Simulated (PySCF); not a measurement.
## Ions at one geometry of [ThO(OH)]+

PySCF 2.14.0, RKS PBE0, Th Stuttgart RSC 1997 with ECP60, O def2-SVP, H def2-SVP; non-relativistic Hamiltonian with scalar-relativistic core potentials where named; density fitting; no spin-orbit coupling; singlets restricted, open shells unrestricted. The geometry is relaxed for charge +1, singlet, vacuum:

```xyz
4

Th   -0.0019   -0.0300   -0.3456
O     1.3516    0.0166    0.8743
O    -1.8599    0.0320    0.5258
H    -2.6246    0.0706    1.1145
```

Energies count from the relaxed state; an electron taken off or put on is at rest in vacuum. Charges and spins are Mulliken's.

```csv
state,energy (eV),spin squared,charge on Th1 (e),spin on Th1 (e),dipole about the centre of mass (D)
"charge +1, singlet, vacuum",0.00,0.00,1.62,0.00,5.27
"charge 0, doublet, vacuum",-5.73,0.75,0.76,1.04,3.38
```

Q: What does the state charge +2, doublet, vacuum give?

A: energy (eV) 15.70, spin squared 0.76, charge on Th1 (e) 2.23, spin on Th1 (e) 0.10, dipole about the centre of mass (D) 2.79.

With an electron taken off (doublet) the charges change, summed by element, by Th +0.61 e, O +0.33 e, H +0.06 e. The vertical ionisation energy is 15.70 eV, against −ε(HOMO) = 13.30 eV of the relaxed state. The level lies 2.4 eV too high, as is usual for semilocal functionals and global hybrids, which keep a self-interaction error.

With an electron put on (doublet) the charges change, summed by element, by Th -0.86 e, O -0.09 e, H -0.05 e. The vertical electron affinity is 5.73 eV, against −ε(LUMO) = 7.30 eV of the relaxed state.

Open shells may have lower solutions than those found.

No other spin state of this charge was computed.

Run times: 5 timed runs behind this (inputs of 4 atoms) took 3.5 to 77 s of wall time each (median 15 s), on 2 threads of Arm Neoverse V1. The hosts were shared with other jobs, which can slow a run.
